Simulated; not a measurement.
Minus the highest occupied eigenvalue as an estimate of the ionisation energy, Np20+ to Np39+. The LB94 potential has the -1/r tail that LDA and GGA lack but no energy functional. Calculated with a radial shooting solver on a logarithmic mesh with Libxc functionals: scalar-relativistic Kohn-Sham, LB94 model potential, spin-polarised, spherical densities, finite nucleus; open shells are filled with parallel spins first (spin-orbit coupling, left out, can overturn this in heavy ions); Fermi nuclear charge, rms radius 5.7436 fm.

| species | configuration | HOMO | -e(HOMO) (eV) | <r> (bohr) | IE, NIST (eV) | kind |
|---|---|---|---|---|---|---|
| Np20+ | [Xe] 4f14 5d5 | 5d up | 504.53 | 0.778 | 495 | theory |
| Np21+ | [Xe] 4f14 5d4 | 5d up | 533.97 | 0.770 | 535 | theory |
| Np22+ | [Xe] 4f14 5d3 | 5d up | 563.86 | 0.761 | 565 | theory |
| Np23+ | [Xe] 4f14 5d2 | 5d up | 594.22 | 0.753 | 596 | theory |
| Np24+ | [Xe] 4f14 5d1 | 5d up | 625.08 | 0.745 | 626 | theory |
| Np25+ | [Xe] 4f14 | 5p | 786.52 | 0.677 | 770 | theory |
| Np26+ | [Kr] 4d10 4f14 5s2 5p5 | 5p down | 820.77 | 0.671 | 810 | theory |
| Np27+ | [Kr] 4d10 4f14 5s2 5p4 | 5p down | 855.59 | 0.665 | 850 | theory |
| Np28+ | [Kr] 4d10 4f14 5s2 5p3 | 5p up | 892.04 | 0.662 | 880 | theory |
| Np29+ | [Kr] 4d10 4f14 5s2 5p2 | 5p up | 927.33 | 0.657 | 980 | theory |
| Np30+ | [Kr] 4d10 4f14 5s2 5p1 | 5p up | 963.14 | 0.651 | 1020 | theory |
| Np31+ | [Kr] 4d10 4f14 5s2 | 5s | 1130.5 | 0.598 | 1130 | theory |
| Np32+ | [Kr] 4d10 4f14 5s1 | 5s up | 1170.3 | 0.594 | 1170 | theory |
| Np33+ | [Kr] 4d10 4f14 | 4f | 1363.1 | 0.332 | 1280 | theory |
| Np34+ | [Kr] 4d10 4f13 | 4f down | 1427.4 | 0.329 | 1360 | theory |
| Np35+ | [Kr] 4d10 4f12 | 4f down | 1492.7 | 0.325 | 1430 | theory |
| Np36+ | [Kr] 4d10 4f11 | 4f down | 1559.0 | 0.322 | 1510 | theory |
| Np37+ | [Kr] 4d10 4f10 | 4f down | 1626.4 | 0.319 | 1590 | theory |
| Np38+ | [Kr] 4d10 4f9 | 4f down | 1694.8 | 0.316 | 1670 | theory |
| Np39+ | [Kr] 4d10 4f8 | 4f down | 1764.1 | 0.312 | 1740 | theory |

Reference values: NIST Atomic Spectra Database (exp. = measured, semi-emp. = semi-empirical, theory = theoretical value adopted there). Open shells are spherical and high-spin; term and fine-structure splittings are not resolved. Spin-orbit splitting is averaged out at the scalar-relativistic level.

Cost: 20 timed runs behind this took 0.43 to 0.56 s of wall time each (median 0.51 s), on one thread (processor not recorded).
